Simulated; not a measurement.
All-electron atom: Fm III in [Rn] 5f12 (the NIST ground configuration). Calculated with a radial shooting solver on a logarithmic mesh with Libxc functionals: scalar-relativistic Kohn-Sham, LDA (Slater exchange, VWN5 correlation), spin-polarised, spherical densities, finite nucleus; open shells are filled with parallel spins first (spin-orbit coupling, left out, can overturn this in heavy ions); Fermi nuclear charge, rms radius 5.89 fm (estimated from 0.836 A^(1/3) + 0.57 fm). Some entries of the table are withheld. Estimate them.

| orbital | occ. | eigenvalue (hartree) | r(max) (bohr) | <r^2> (bohr^2) |
|---|---|---|---|---|
| 1s down | 1 | -5235.738 | 0.006926 | 0.0002052 |
| 1s up | 1 | -5235.738 | 0.006926 | 0.0002052 |
| 2s up | 1 | -1012.229 | 0.04228 | 0.003030 |
| 2s down | 1 | -1012.229 | 0.04228 | 0.003030 |
| 2p up | 3 | -814.2254 | 0.03709 | 0.002845 |
| 2p down | 3 | -814.2247 | 0.03709 | 0.002845 |
| 3s up | 1 | -262.5702 | 0.1204 | 0.01945 |
| 3s down | 1 | -262.5601 | 0.1204 | 0.01945 |
| 3p up | 3 | -208.6383 | 0.1253 | 0.02162 |
| 3p down | 3 | -208.6276 | 0.1253 | 0.02162 |
| 3d up | 5 | -167.6354 | 0.1029 | 0.01815 |
| 3d down | 5 | -167.6267 | 0.1029 | 0.01815 |
| 4s up | 1 | -70.34510 | 0.2670 | 0.08820 |
| 4s down | 1 | -70.33764 | 0.2670 | 0.08821 |
| 4p up | 3 | -52.78529 | 0.2896 | 0.1055 |
| 4p down | 3 | -52.77836 | 0.2896 | 0.1055 |
| 4d up | 5 | -37.17714 | 0.2920 | 0.1141 |
| 4d down | 5 | -37.16949 | 0.2920 | 0.1140 |
| 4f up | 7 | -21.38003 | 0.2494 | 0.1078 |
| 4f down | 7 | -21.36944 | 0.2494 | 0.1078 |
| 5s up | 1 | -16.57970 | 0.5428 | 0.3589 |
| 5s down | 1 | -16.54884 | 0.5426 | 0.3586 |
| 5p up | 3 | -10.92866 | 0.6082 | 0.4645 |
| 5p down | 3 | -10.89093 | 0.6079 | 0.4640 |
| 5d up | 5 | -5.58160 | 0.6783 | (1) |
| 5d down | 5 | -5.53923 | 0.6778 | (2) |
| 6s up | 1 | -2.77322 | 1.139 | 1.749 |
| 6s down | 1 | -2.73745 | 1.140 | 1.758 |
| 6p up | 3 | -1.48139 | 1.393 | 2.858 |
| 6p down | 3 | -1.45634 | 1.397 | 2.890 |
| 5f up | 7 | -0.75254 | 0.8258 | 1.504 |
| 5f down | 5 | -0.71322 | 0.8259 | 1.542 |

Answer. 
(1) 5d up <r^2> (bohr^2): 0.6280
(2) 5d down <r^2> (bohr^2): 0.6276

Run time: the calculation behind this took 0.34 s on one thread (processor not recorded).
